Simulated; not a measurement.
Removal energies from the darmstadtium ion Ds10+, [Rn] 5f14, by Delta-SCF beside the eigenvalue of the level emptied. Method: non-relativistic Kohn-Sham, PBE, spin-polarised, spherical densities, point nucleus; computed with a radial shooting solver on a logarithmic mesh with Libxc functionals. Open shells are filled with parallel spins first.

removed from          final configuration  Delta-SCF (eV)  -eigenvalue (eV)
6p                          [Hg] 5f14 6p5          190.76            181.97
6s            [Xe] 4f14 5d10 5f14 6s1 6p6          217.80            208.53
5f                              [Rn] 5f13          235.22            221.84
5d             [Xe] 4f14 5d9 5f14 6s2 6p6          411.65            397.11

Run times: 5 timed runs behind this took 0.26 to 0.33 s of wall time each (median 0.29 s), on one thread (processor not recorded).
